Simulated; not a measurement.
An input meant for the cluster MoSe2⁻ (charge -1, doublet).

```yaml
crystal:
  periodic: [true, true, true]
  atoms:
    - {symbol: Mo, position_ang: [-0.227633, 0.578741, 0.144050]}
    - {symbol: Se, position_ang: [-1.797700, -1.090556, 0.126156]}
    - {symbol: Se, position_ang: [2.025343, 0.511815, -0.270205]}
basis:
  gaussian: {orbitals: def2-mTZVPP, final_grid: {core_spheres: 5, valence_spheres: 4, degree: 11}}
total_charge: -1
magnetization: {spin_polarized: true, initial_magnetization: 1}
hamiltonian: {xc: {name: RPBE}, pseudopotentials: {relativity: scalar}}
scf: {omitted_lower_state_checks: [starts]}
output: {forces: true}
```

```sh
$ dft run in.yaml --threads 4 --pin off --events-out ev --progress --plain --max-ram 3916MiB
```

Q: Predict how the program answers.

A: The input was rejected before any iteration. The species is marked periodic without a cell.
```
Error: YAML parse error: error: line 2 column 3: crystal: missing field `lattice` (a structure is typed as `lattice` and `atoms`, a molecule's as `atoms` in Å alone, or read from a run's directory, `checkpoint`)
 --> <input>:2:3
1 | crystal:
2 |   periodic: [true, true, true]
3 |   atoms:
4 |     - {symbol: Mo, position_ang: [-0.227633, 0.578741, 0.144050]}
```

Timing: the run behind this (3 atoms in its input) lasted 0.05 s of wall time on 4 threads of Intel Xeon Platinum 8488C. The host was shared, so the time is rough. The program was a development build.
